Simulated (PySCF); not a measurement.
Geometry (Å), atoms numbered from 1 in this order:
```xyz
18

C    -2.472    1.048    0.166
C    -1.553   -0.118   -0.182
C    -0.131    0.114    0.317
F    -0.150    0.178    1.703
C     0.832   -1.001   -0.088
C     2.267   -0.697    0.362
C     2.803    0.433   -0.353
N     3.210    1.328   -0.936
H    -2.133    1.960   -0.319
H    -3.488    0.838   -0.158
H    -2.479    1.211    1.241
H    -1.935   -1.035    0.272
H    -1.519   -0.257   -1.264
H     0.246    1.090   -0.018
H     0.797   -1.120   -1.172
H     0.504   -1.933    0.377
H     2.914   -1.560    0.181
H     2.278   -0.472    1.433
```

Geometry: GFN2-xTB; GIAO shifts from PySCF 2.14, gas phase, non-relativistic, averaged over equivalent atoms.

At PBE0/6-31G (92 basis functions, 21 s wall time on 1 thread of an Arm Neoverse N1, shared host):
```csv
atoms,δ (ppm)
C7,116.5
C3,91.0
C5,36.4
C2,32.1
C6,15.3
C1,13.4
F4,-232.8
N8,260.1
H14,5.18
H18,3.02
H17,2.41
H16,1.98
H12,1.92
H15,1.84
H13,1.55
H9/H10/H11,1.40
```

References, each an isolated molecule treated in the same way: TMS for 13C (σref 201.73), 1H (σref 33.07); 19F (σref 170.58) against CFCl3; 15N (σref 263.26) vs NH3.

**Question.** Predict the values at PW91/pcSseg-1 on the same geometry.

**Answer.** 
```json
{"atoms": "C7", "δ at PW91/pcSseg-1": "119.8", "change": "+3.3"}
{"atoms": "C3", "δ at PW91/pcSseg-1": "99.6", "change": "+8.6"}
{"atoms": "C5", "δ at PW91/pcSseg-1": "39.8", "change": "+3.4"}
{"atoms": "C2", "δ at PW91/pcSseg-1": "35.8", "change": "+3.7"}
{"atoms": "C6", "δ at PW91/pcSseg-1": "15.1", "change": "-0.2"}
{"atoms": "C1", "δ at PW91/pcSseg-1": "13.3", "change": "-0.1"}
{"atoms": "F4", "δ at PW91/pcSseg-1": "-242.6", "change": "-9.8"}
{"atoms": "N8", "δ at PW91/pcSseg-1": "298.4", "change": "+38.3"}
{"atoms": "H14", "δ at PW91/pcSseg-1": "4.91", "change": "-0.27"}
{"atoms": "H18", "δ at PW91/pcSseg-1": "2.78", "change": "-0.24"}
{"atoms": "H17", "δ at PW91/pcSseg-1": "2.36", "change": "-0.05"}
{"atoms": "H16", "δ at PW91/pcSseg-1": "1.75", "change": "-0.23"}
{"atoms": "H12", "δ at PW91/pcSseg-1": "1.69", "change": "-0.23"}
{"atoms": "H15", "δ at PW91/pcSseg-1": "1.62", "change": "-0.22"}
{"atoms": "H13", "δ at PW91/pcSseg-1": "1.46", "change": "-0.09"}
{"atoms": "H9/H10/H11", "δ at PW91/pcSseg-1": "1.27", "change": "-0.13"}
```

Scale: 13C (σ = 181.47 ppm) and 1H (σ = 31.65 ppm) vs TMS; CFCl3 for 19F (σ = 137.44 ppm); 15N (σ = 266.94 ppm) against NH3 (reference shieldings calculated alike).

The largest change is at N8 (nitrile nitrogen). Cost: 186 basis functions, 90 s wall time on 1 thread of an Arm Neoverse N1, shared host. The order of the carbon signals is the same at both levels.

Unscaled 19F shifts against computed CFCl3 carry errors that often reach 10 to 50 ppm. Experimental scales use liquid or dissolved standards, which lie at an offset from isolated NH3 (liquid NH3: subtract about 20 ppm). Unscaled 15N shifts of sp2 nitrogen come out 20 to 40 ppm too high even then.
